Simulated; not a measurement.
Species: SiIF, charge 0, singlet. The singlet is the ground state, as in other dihalosilylenes. SiIF (SMILES F[Si]I).
B3LYP-D3(BJ)/def2-TZVP minimum from the program:
```xyz
3

Si     0.7292     1.0041     1.1995
F      1.1487     2.1683     0.1698
I     -0.3877    -0.6334    -0.3457
```

Total energies in def2-TZVPP, 18 correlated electrons, 15 frozen orbitals. UHF or UKS for unpaired electrons; spin-orbit terms are left out. Correlated methods leave the cores frozen (noble-gas shells, and filled d and f shells in the p block). Past Kr the def2 sets carry scalar-relativistic core potentials. Spin-orbit terms, left out, reach several kcal/mol for Br and I, and more for heavier atoms. The restricted determinant of FISi (F[Si]I, singlet) is unstable towards broken spin symmetry in at least one set run.

| method | program | energy (Eh) | minus CCSDT(Q) (mEh) |
|---|---|---|---|
| HF | unnamed code | -685.15805 | 525.97 |
| MP2 | unnamed code | -685.63967 | 44.36 |
| CCSD | unnamed code | -685.66218 | 21.84 |
| CCSD(T) | unnamed code | -685.68195 | 2.07 |
| CCSDT(Q) | unnamed code | -685.68402 | 0.00 |

Rough core times of the program's runs on a shared machine: CCSD(T) under 20 s, CCSDT(Q) 30 min.
